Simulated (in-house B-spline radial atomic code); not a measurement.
Configurations of Sg IV (Sg3+), with energies counted from [Rn] 5f14 (6d3/2)3. All numbers are computed (Dirac-Hartree-Fock, average of each configuration as written; Fermi nucleus of rms radius 5.96664 fm) with a B-spline radial code for spherical atoms, not measured. Energies include first-order Breit, QED and recoil terms.

Occupations are held fixed; configurations that lie above the ionisation limit could autoionise.

| configuration | E - E(ref) (eV) | highest orbital | its <r> (bohr) |
| --- | --- | --- | --- |
| [Rn] 5f14 (6d3/2)1 (6d5/2)1 (6g7/2)1 | 29.683 | 6g7/2 | 10.9 |
| [Rn] (5f5/2)5 (5f7/2)8 (6d3/2)2 (6d5/2)1 10s1 | 61.025 | 10s1/2 | 12.01 |
| [Xe] (4f5/2)6 (4f7/2)7 5d10 5f14 6s2 6p6 (6d3/2)3 (10g7/2)1 | 795.3 | 10g7/2 | 34.74 |
| [Xe] (4f5/2)5 (4f7/2)8 5d10 5f14 6s2 6p6 (6d3/2)2 (6d5/2)1 (8p1/2)1 | 810.69 | 8p1/2 | 5.615 |
| [Xe] (4f5/2)5 (4f7/2)8 5d10 5f14 6s2 6p6 (6d3/2)1 (6d5/2)2 (10f7/2)1 | 823.39 | 10f7/2 | 22.06 |

Question: Order these further configurations by energy, lowest first.
A. [Rn] 5f14 (6d3/2)2 (6d5/2)1
B. [Rn] (5f5/2)6 (5f7/2)7 (6d3/2)3 (7g9/2)1
C. [Rn] 5f14 (6d5/2)3
D. [Rn] (5f5/2)6 (5f7/2)7 (6d3/2)1 (6d5/2)2 (6g9/2)1
E. [Xe] 4f14 5d10 5f14 6s2 (6p1/2)1 (6p3/2)4 (6d5/2)3 (7g7/2)1

Answer: A (1.6893 eV), C (4.3584 eV), B (57.306 eV), D (59.942 eV), E (95.424 eV).

Question: How far above the reference does [Rn] 5f14 (6d3/2)2 (10p1/2)1 lie?

Answer: 27.881 eV; its least bound orbital is 10p1/2 with <r> = 13.2 bohr.

Run times: 12 timed runs behind this took 1.7 to 7.2 s of wall time each (median 2.3 s), on one thread (processor not recorded).
